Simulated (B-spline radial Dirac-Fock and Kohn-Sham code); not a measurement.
**Form factor and incoherent scattering function of Rn¹⁷⁺**

System: the Rn¹⁷⁺ ion, 1s2 2s2 2p6 3s2 3p6 3d10 4s2 4p6 4d10 4f14 5s2 5p6 5d1.

The run's input, task.json:

```json
{"items": [{
  "Z": 86,
  "q": 17,
  "cfg": [[1, 0, 2], [2, 0, 2], [2, 1, 6], [3, 0, 2], [3, 1, 6], [3, 2, 10], [4, 0, 2], [4, 1, 6], [4, 2, 10], [4, 3, 14], [5, 0, 2], [5, 1, 6], [5, 2, 1]],
  "A": 222,
  "rrms": 5.6915,
  "do": ["scatter"],
  "s": [0.0, 0.05, 0.1, 0.15, 0.2, 0.25, 0.3, 0.35, 0.4, 0.45, 0.5, 0.6, 0.7, 0.8, 0.9, 1.0, 1.1, 1.2, 1.4, 1.6, 1.8, 2.0, 2.5, 3.0, 3.5, 4.0, 5.0, 6.0],
  "pz": [0, 0.1, 0.2, 0.3, 0.4, 0.5, 0.6, 0.8, 1.0, 1.2, 1.4, 1.6, 1.8, 2.0, 2.5, 3.0, 4.0, 5.0, 7.0, 10.0, 15.0, 20.0, 30.0, 40.0, 60.0, 100.0],
  "hv_scatter": [5000, 10000, 17479.3, 20000, 30000, 100000, 200000, 1000000]
}]}
```

Launch: `python xray_run.py task.json out`

Model: relativistic Hartree-Fock (Dirac-Fock) wave functions, averaged over the configuration. Program: a radial finite-basis atomic code. f₀ is the Fourier transform of the spherical electron density, S the Waller-Hartree incoherent function, and s = sin θ/λ. The electron scattering factor follows from the Mott-Bethe formula f_e = 0.023934 Å⁻¹·(Z − f₀)/s².

| s (Å⁻¹) | f₀ | S | f_e (Å) |
| --- | --- | --- | --- |
| 0 | 69.000 | 0.000 | – |
| 0.05 | 68.766 | 0.206 | 164.988 |
| 0.1 | 68.076 | 0.807 | 42.900 |
| 0.15 | 66.957 | 1.751 | 20.257 |
| 0.2 | 65.455 | 2.965 | 12.293 |
| 0.25 | 63.629 | 4.368 | 8.567 |
| 0.3 | 61.545 | 5.886 | 6.503 |
| 0.35 | 59.273 | 7.458 | 5.222 |
| 0.4 | 56.879 | 9.044 | 4.356 |
| 0.45 | 54.426 | 10.620 | 3.732 |
| 0.5 | 51.969 | 12.174 | 3.258 |
| 0.6 | 47.205 | 15.193 | 2.579 |
| 0.7 | 42.816 | 18.058 | 2.109 |
| 0.8 | 38.889 | 20.714 | 1.762 |
| 0.9 | 35.420 | 23.128 | 1.495 |
| 1 | 32.359 | 25.310 | 1.284 |
| 1.1 | 29.650 | 27.303 | 1.115 |
| 1.2 | 27.246 | 29.157 | 0.977 |
| 1.4 | 23.230 | 32.579 | 0.766 |
| 1.6 | 20.145 | 35.716 | 0.616 |
| 1.8 | 17.847 | 38.618 | 0.503 |
| 2 | 16.154 | 41.301 | 0.418 |
| 2.5 | 13.373 | 46.932 | 0.278 |
| 3 | 11.240 | 51.001 | 0.199 |
| 3.5 | 9.284 | 53.930 | 0.150 |
| 4 | 7.653 | 56.165 | 0.117 |
| 5 | 5.643 | 59.438 | 0.077 |
| 6 | 4.707 | 61.707 | 0.054 |

f₀ starts at the number of electrons, 69, and has fallen to half at s ≈ 0.93 Å⁻¹. The sum of ⟨r²⟩ over the electrons is 12.72 bohr². For an ion f_e diverges as s goes to zero, because of the net charge.

Values without a named source are computed, but for edge energies of neutral atoms, which are taken from tables.
